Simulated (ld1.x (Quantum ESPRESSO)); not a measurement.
## Scattering properties, ultrasoft potential for Cs

```json
{
 "Element": "caesium",
 "Generator": "ld1.x (Quantum ESPRESSO) 7.5",
 "Type": "ultrasoft",
 "Functional": "PBE",
 "Relativity": "scalar-relativistic",
 "Frozen core": "[Kr] 4d10",
 "Valence charge": "9",
 "Reference configuration": "5s2 5p6 5d1 6s0 6p0",
 "Partial waves": "5s (bound): rcut 2.65, rcutus 2.90 bohr; 6s (bound, empty): rcut 2.65, rcutus 2.90 bohr; 5p (bound): rcut 2.52, rcutus 2.68 bohr; 6p (bound, empty): rcut 2.52, rcutus 2.68 bohr; 5d (bound): rcut 3.95, rcutus 4.70 bohr; 5d channel at 2.15 Ry: rcut 3.95, rcutus 4.70 bohr",
 "Local potential": "all-electron potential smoothed inside 2.60 bohr (lloc = -1)",
 "Core correction": "none",
 "Augmentation charge": "PSQ, inside the norm-conserving radii"
}
```

The phase is arctan(r·u′/u) with u = r·R(r), unwrapped; energies in Ry, scanned from -4 to 5 Ry. A pole is an energy at which the radial function vanishes at the test radius. The pseudo phase is shifted by a multiple of π to meet the all-electron one at the reference energy, and phase errors are pseudo minus all-electron; the curves can meet again beyond the range given. Levels narrower than the energy grid can be missing from the lists of poles.

Task: For each channel, where are the poles, and over which energies does the pseudopotential scatter like the atom?

Result:

| channel | radius (bohr) | reference energy (Ry) | poles, all-electron | poles, pseudo | unbroken range about the reference energy with phases within 0.05 rad | phase error 1 Ry above the reference energy (rad) |
| --- | --- | --- | --- | --- | --- | --- |
| s | 5.07 | -0.16 | 0.38, 2.74 | 0.38, 2.77 | below 4.0 | +0.001 |
| p | 5.07 | -0.07 | -0.99, 0.85, 3.36 | -0.99, 0.85, 3.44 | below 1.9 | +0.000 |
| d | 5.07 | -0.04 | 0.19, 1.81, 4.52 | 0.19, 1.81, 4.37 | below 2.9 | -0.023 |

The ghost test of this file was not conclusive. Its overlap operator is not positive definite in a basis up to 400 Ry (lowest eigenvalue p -0.01), so the file is unfit for use: the generalised eigenproblem breaks down once the basis is large enough, and its test numbers describe a broken file.

Phases in the s channel:

```
E (Ry)  all-electron  pseudo
 -4.00         1.468   1.468
 -3.52         1.461   1.461
 -3.04         1.452   1.452
 -2.56         1.439   1.439
 -2.08         1.419   1.419
 -1.60         1.399   1.399
 -1.12         1.352   1.352
 -0.64         1.229   1.229
 -0.16        -0.285  -0.285
  0.32        -1.544  -1.544
  0.80        -1.728  -1.728
  1.28        -2.275  -2.260
  1.76        -4.430  -4.422
  2.24        -4.636  -4.633
  2.72        -4.710  -4.707
  3.20        -4.767  -4.761
  3.68        -4.850  -4.834
  4.16        -5.212  -5.068
  4.64        -7.536  -7.374
```

Time and hardware: the run behind this took 1.7 s of wall time on one thread (processor not recorded).
